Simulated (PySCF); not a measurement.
Field gradients from PBE0/pcSseg-1 densities (PySCF, non-relativistic) at GFN2-xTB geometries, isolated species, one conformer each; χzz is the principal value of largest magnitude, with Q(14N) = 0.02044 b. GFN2-xTB bond lengths can be off by several hundredths of an ångström, more for odd bonds, and the gradients follow them. The basis is small and wasn't made for field gradients, so the couplings can be 20 % off.

Question: These 14N couplings (χzz in MHz, η) are listed in rising order: (-5.508, 0.03); (-5.043, 0.41); (-4.475, 0.08). Assign them to: N5 (cyano nitrogen) in `[CH3:1][NH:2][Si@@H:3]([C:4]#[N:5])[SiH2:6][NH2:7]`; the nitrile nitrogen of `CC1=C(C)P1CC#N`; N5 (silicon-bound nitrogen) in `[N:1]#[C:2][SiH2:3][CH2:4][NH:5][SiH2:6][NH2:7]`.

Answer: -5.508 MHz, η 0.03: N5 (cyano nitrogen) in `[CH3:1][NH:2][Si@@H:3]([C:4]#[N:5])[SiH2:6][NH2:7]`; -5.043 MHz, η 0.41: N5 (silicon-bound nitrogen) in `[N:1]#[C:2][SiH2:3][CH2:4][NH:5][SiH2:6][NH2:7]`; -4.475 MHz, η 0.08: the nitrile nitrogen of `CC1=C(C)P1CC#N`.

All sites together:

```
nucleus                                                                            site  Vzz (au)     η  χzz (MHz)
    14N       N5 (cyano nitrogen) in [CH3:1][NH:2][Si@@H:3]([C:4]#[N:5])[SiH2:6][NH2:7]    -1.147  0.03     -5.508
    14N                                          the nitrile nitrogen of CC1=C(C)P1CC#N    -0.932  0.08     -4.475
    14N  N5 (silicon-bound nitrogen) in [N:1]#[C:2][SiH2:3][CH2:4][NH:5][SiH2:6][NH2:7]    -1.050  0.41     -5.043
```

Time and hardware: 3 timed runs behind this (PBE0/pcSseg-1 NMR shielding; inputs of 16 atoms) needed 25 to 58 s of wall time each, on one thread of Arm Neoverse N1 or Arm Neoverse V1. The hosts were shared, so the times are rough.
